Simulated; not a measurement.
All-electron atom: I in [Kr] 4d10 5s2 5p5 (the NIST ground configuration). All-electron calculation, scalar-relativistic Kohn-Sham, exchange-only B88, spin-polarised, spherical densities, finite nucleus; open shells are filled with parallel spins first (spin-orbit coupling, left out, can overturn this in heavy ions); Fermi nuclear charge, rms radius 4.75 fm. Program: a radial shooting solver on a logarithmic mesh with Libxc functionals.

Normalised radial functions P(r) = r R(r), r in bohr:

| r | 4d up | 5s up |
|---|---|---|
| 0.001941 | 0.0000 | 0.0410 |
| 0.003014 | 0.0001 | 0.0578 |
| 0.004643 | 0.0002 | 0.0781 |
| 0.007152 | 0.0007 | 0.0994 |
| 0.01102 | 0.0024 | 0.1142 |
| 0.01697 | 0.0078 | 0.1072 |
| 0.02614 | 0.0238 | 0.0567 |
| 0.04058 | 0.0687 | -0.0502 |
| 0.06251 | 0.1727 | -0.1653 |
| 0.09629 | 0.3633 | -0.1588 |
| 0.1483 | 0.5788 | 0.0677 |
| 0.2285 | 0.5598 | 0.2772 |
| 0.3547 | -0.0076 | 0.0117 |
| 0.5464 | -0.8439 | -0.4096 |
| 0.8417 | -1.1290 | -0.0828 |
| 1.296 | -0.6931 | 0.6559 |
| 1.997 | -0.2130 | 0.7766 |
| 3.101 | -0.0270 | 0.3562 |
| 4.776 | -0.0011 | 0.0686 |
| 7.357 | 0.0000 | 0.0044 |

4d up: eigenvalue -49.165 eV, 1 radial node at r = 0.353 bohr, <r> = 0.923 bohr, 90 % of the charge inside 1.41 bohr. 5s up: eigenvalue -16.818 eV, 4 radial nodes at r = 0.0338, 0.134, 0.358, 0.883 bohr, <r> = 1.97 bohr, 90 % of the charge inside 2.88 bohr.

Timing: the run behind this needed 0.21 s on one thread (processor not recorded).
